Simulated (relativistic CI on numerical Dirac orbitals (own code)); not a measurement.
Computed by Dirac-Coulomb-Breit CI, orbitals from a KLI potential per configuration, a model potential for QED, unscaled Slater integrals (own radial code, finite nucleus).

The strongest absorption lines from the ground level of an ion, among the configurations computed and to levels below about 410 eV (vacuum wavelength in Å, gf): 32.478 (0.00029), 34.438 (0.12), 34.949 (0.83), 35.554 (0.013), 36.138 (0.0045), 37.400 (0.00068), 38.578 (0.00012), 39.632 (0.0001).

Question: Which ion is it?
A. Ac³¹⁺
B. Ac²⁷⁺
C. Ac²⁹⁺
D. Rn²⁶⁺

Answer: C. Ac²⁹⁺ has 60 electrons and the ground level 4d¹⁰4f¹⁴ ¹S0; the strongest line goes to 4d¹⁰4f¹³5d ¹P°1. The pattern of lines fixes the number of electrons, and along that sequence the line energies rise steadily with the charge (about as its square where n changes within one kind of shell, about linearly where n is kept but much faster in heavy ions where fine structure, which grows about as Z⁴, sets the gap, and irregularly where shells cross), which fixes Z. Configurations outside the model, such as inner-shell arrays, can give stronger lines. At this charge energies of transitions that change n are usually good to better than 1 %, and those within a shell (Δn = 0) to a few per cent.

LS names give the leading component of a level, which can be under half, so a name can repeat, a term be missing and a line seem to break the LS rules.

Run time: the calculation behind this took 1.7 s of wall time on one thread (processor not recorded).
